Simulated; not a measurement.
Reactions of `[NH2][Sn]([OH])([F])[SH]`.

Program: an electronic-structure code. Geometries: PBE0-D4/def2-TZVP. ΔE: electronic, gas phase. CCSD(T)/CBS is the MP2 limit (def2-TZVPP, def2-QZVPP) plus CCSD(T) − MP2 in def2-TZVPP, frozen cores. This one scheme is used for every species, atoms too. For atomizations the MP2-based limit and the directly extrapolated one differ by several kJ/mol either way, and by 10 to 25 for some Ge, Se and Sn compounds, so smaller differences from it don't rank the levels. DFT in def2-TZVPP. B3LYP here is the variant with VWN-RPA as its local correlation; programs differ in this. Open shells (•) are unrestricted, without spin–orbit coupling. Spin–orbit coupling would lower the free atoms: a little for F, O, S; strongly for Sn. def2 core potentials past Kr. For Sn outer-core shells are correlated without core-valence functions, so the limit isn't a true one: a few kJ/mol of doubt a bond, and 10 to 20 or more in all where bonds break to atoms. Each species was taken in one conformer, which may not be the lowest.

```csv
reaction,LDA (SPW92) (kJ/mol),B3LYP-D4 (kJ/mol)
`[NH2][Sn]([OH])([F])[SH]` → `OF` + `[NH2][Sn][SH]`,459,442
`[NH2][Sn]([OH])([F])[SH]` + CH₄ → `[CH3][Sn]([NH2])([OH])[F]` + H₂S,72,76
`[NH2][Sn]([OH])([F])[SH]` → `NO` + `[F][Sn][SH]`,216,196
`[NH2][Sn]([OH])([F])[SH]` + H₂ → `[NH2][SnH]([OH])[F]` + H₂S,41,46
`[NH2][Sn]([OH])([F])[SH]` → `[OH][Sn][F]` + `NS`,128,106
`[NH2][Sn]([OH])([F])[SH]` → F• + 4 H• + N• + O• + S• + Sn•,3415,2886
`[NH2][Sn]([OH])([F])[SH]` + H₂ → `[NH2][SnH]([OH])[SH]` + H–F,39,54
```

(1) Give the CCSD(T)/CBS values in the same order. (Estimate.)

Largest T1 diagnostic: 0.018, for `[OH][Sn][F]`.

Results:

(1) The calculation gave: 489, 70, 240, 48, 139, 2944, 48 kJ/mol.

Wall-clock times of runs on species here (2 to 11 atoms): PBE0-D4/def2-TZVPP single point (14 runs), 0.05 to 4.8 s each; MP2/def2-QZVPP single point (5 runs), 13 to 19 s each. They ran on 2 to 4 threads of various AMD EPYC, Arm Neoverse and Intel Xeon processors (where recorded). Some hosts were shared with other jobs. The program was a development build.
